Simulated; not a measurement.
Values are calculated unless marked as measured or tabulated.
La+, configuration [Xe] 5d2.

Level of theory: Dirac Kohn-Sham, LDA (Slater exchange, Perdew-Wang correlation), spin-unpolarised, spherical densities, point nucleus; open shells fill j = l - 1/2 first (a radial shooting solver on a logarithmic mesh with Libxc functionals).

Energy parts (eV):
total: -231048.19
kinetic: 247214.15
electron-nucleus: -562094.89
Hartree: 89202.76
exchange-correlation: -5370.21

Orbitals (lengths in bohr, moments of r in powers of bohr; r(max) is where P^2 peaks; r(90%) holds 90 % of the orbital's charge):
orbital  occ.  eigenvalue (eV)      <r>  r(90%)   r(max)      <r^4>  small-component weight
1s1/2       2        -38683.20  0.02509  0.0452  0.01609  1.923e-06                4.44e-02
2s1/2       2        -6159.680   0.1071   0.166  0.09117  0.0003185                9.60e-03
2p1/2       2        -5811.977  0.08994   0.148  0.06951  0.0002008                9.65e-03
2p3/2       4        -5399.371  0.09604   0.156  0.07468  0.0002483                9.09e-03
3s1/2       2        -1319.960   0.2852   0.419   0.2609    0.01315                2.92e-03
3p1/2       2        -1173.087   0.2749   0.413   0.2474    0.01228                2.86e-03
3p3/2       4        -1092.716   0.2870   0.430   0.2587    0.01443                2.71e-03
3d3/2       4        -834.5084   0.2579   0.404   0.2081    0.01117                2.59e-03
3d5/2       6        -817.2950   0.2617   0.409   0.2113    0.01174                2.55e-03
4s1/2       2        -269.1810   0.6545   0.941   0.6086     0.3410                8.99e-04
4p1/2       2        -215.1444   0.6748   0.983   0.6189     0.4025                8.34e-04
4p3/2       4        -197.9165   0.7022    1.02   0.6434     0.4713                7.83e-04
4d3/2       4        -109.1883   0.7626    1.15   0.6674     0.7430                6.42e-04
4d5/2       6        -106.2001   0.7723    1.16   0.6755     0.7815                6.28e-04
5s1/2       2         -42.8308    1.560    2.24    1.406      11.05                2.01e-04
5p1/2       2         -28.1480    1.757    2.57    1.541      18.91                1.59e-04
5p3/2       4         -25.6226    1.842    2.70    1.610      22.90                1.46e-04
5d3/2       2          -7.4148    2.873    4.48    2.237      172.0                6.04e-05
5d5/2       0          -7.2225    2.925    4.56    2.277      184.6                5.82e-05

The highest occupied level is 5d3/2 at -7.415 eV. Summed over all electrons, <r^2> = 60.08 bohr^2, which gives a Langevin (diamagnetic) susceptibility term of -47.6 x 10^-6 cm^3/mol. The density falls to 0.001 e/bohr^3 at r = 4.41 bohr. For comparison, the ionisation energy in NIST's Atomic Spectra Database is 11.185 eV (measured). In exact Kohn-Sham theory the highest level is minus the ionisation energy, but local and semilocal functionals leave it too shallow, through self-interaction and a potential that decays too fast; potentials with the right tail come closer.

Beside tabulated values, note that spin-unpolarised runs miss the spin-polarisation part of the exchange energy of open shells.

The calculation behind this took 0.2 s on one thread (processor not recorded).
